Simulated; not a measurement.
Species: U48+. Configuration: [Kr] 4d8 (the NIST ground configuration). All-electron calculation, non-relativistic Kohn-Sham, LB94 model potential, spin-polarised, spherical densities, point nucleus; open shells are filled with parallel spins first (spin-orbit coupling, left out, can overturn this in heavy ions); relativity is left out, which matters for an element this heavy. Program: a radial shooting solver on a logarithmic mesh with Libxc functionals.

Unscreened Slater integrals over Kohn-Sham orbitals (hartree). They are taken over the spin-up orbitals. Empty in this configuration: 5s.

integral,value
"F0(4d,4d)",2.8088
"F2(4d,4d)",1.4343
"F4(4d,4d)",0.97806
"F0(4d,4p)",2.7462
"F2(4d,4p)",1.4051
"G1(4d,4p)",1.6962
"G3(4d,4p)",1.1002
"F0(4d,4s)",2.7251
"G2(4d,4s)",1.2882
"F0(4d,5s)",1.8859
"G2(4d,5s)",0.19370
"F0(4p,4p)",2.6979
"F2(4p,4p)",1.4108
"F0(4p,4s)",2.6785
"G1(4p,4s)",1.8020
"F0(4p,5s)",1.8694
"G1(4p,5s)",0.19325
"F0(4s,4s)",2.6616
"F0(4s,5s)",1.8632
"G0(4s,5s)",0.14221
"F0(5s,5s)",1.5700

Derived for the open shells (J is the average intra-shell exchange parameter used in DFT+U). 4d: Racah B = F2/49 - 5 F4/441 = 0.01818 hartree, C = 35 F4/441 = 0.07762 hartree, C/B = 4.27, F4/F2 = 0.682, J = (F2 + F4)/14 = 0.1723 hartree.

The run behind this took 0.15 s of wall time on one thread (processor not recorded).
